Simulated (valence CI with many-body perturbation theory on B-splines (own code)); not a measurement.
# Rg XCVIII: fill in the table

Method: valence CI with perturbative core correlation (CI+MBPT): four valence electrons over a frozen Dirac-Fock core [Ne], a basis of 11 s, 11 p, 9 d, 7 f, 5 g, 2 h, 1 i functions for each j, with the one-electron correlation potential Σ1, the two-electron term Σ2, the three-electron term Σ3, Breit, model QED; selected CI, second order for the rest (own B-spline code, finite nucleus).

The last digits are not significant, and no measured levels were compared; by estimate large intervals hold to a few tenths of a per cent, small ones and those within an open d or f shell to about a per cent. The start configuration was taken from a lighter ion of the sequence.

```
                     Level  E (eV)
        (3s^2 3p1/2^2) J=0     0.0
    (3s^2 3p1/2 3p3/2) J=1       ?
    (3s^2 3p1/2 3p3/2) J=2  2844.8
    (3s 3p1/2^2 3p3/2) J=2  3160.6
    (3s 3p1/2^2 3p3/2) J=1  3195.2
    (3s^2 3p1/2 3d3/2) J=2  3200.7
    (3s^2 3p1/2 3d3/2) J=1  3294.6
    (3s 3p1/2^2 3d3/2) J=1       ?
    (3s 3p1/2^2 3d3/2) J=2  3552.4
    (3s^2 3p1/2 3d5/2) J=2  3758.6
    (3s^2 3p1/2 3d5/2) J=3  3763.6
    (3s 3p1/2^2 3d5/2) J=3  4088.5
    (3s 3p1/2^2 3d5/2) J=2       ?
        (3s^2 3p3/2^2) J=2       ?
        (3s^2 3p3/2^2) J=0  5729.0
(3s 3p1/2 3p3/2^2) J=2 [a]  5971.7
    (3s 3p1/2 3p3/2^2) J=3       ?
    (3s 3p1/2 3p3/2^2) J=0  6016.9
(3s 3p1/2 3p3/2^2) J=2 [b]       ?
(3s 3p1/2 3p3/2^2) J=1 [a]  6043.3
```

Levels are named by their leading jj configuration (3d3/2^4 stands for four electrons in 3d with j = 3/2), which in mixed levels can hold well under half, so a name can repeat and another be missing. Letters in brackets count levels of one name in rising energy.

(1) The levels stand in rising order. What does the calculation give for the missing energies?

Results:

(1) (3s^2 3p1/2 3p3/2) J=1 2832.1; (3s 3p1/2^2 3d3/2) J=1 3538.6; (3s 3p1/2^2 3d5/2) J=2 4114.9; (3s^2 3p3/2^2) J=2 5694.9; (3s 3p1/2 3p3/2^2) J=3 6005.3; (3s 3p1/2 3p3/2^2) J=2 [b] 6037.2.

Timing: the calculation behind this needed 3 min (wall time) on one thread of Arm Neoverse V2. The host was shared, so the time is rough.
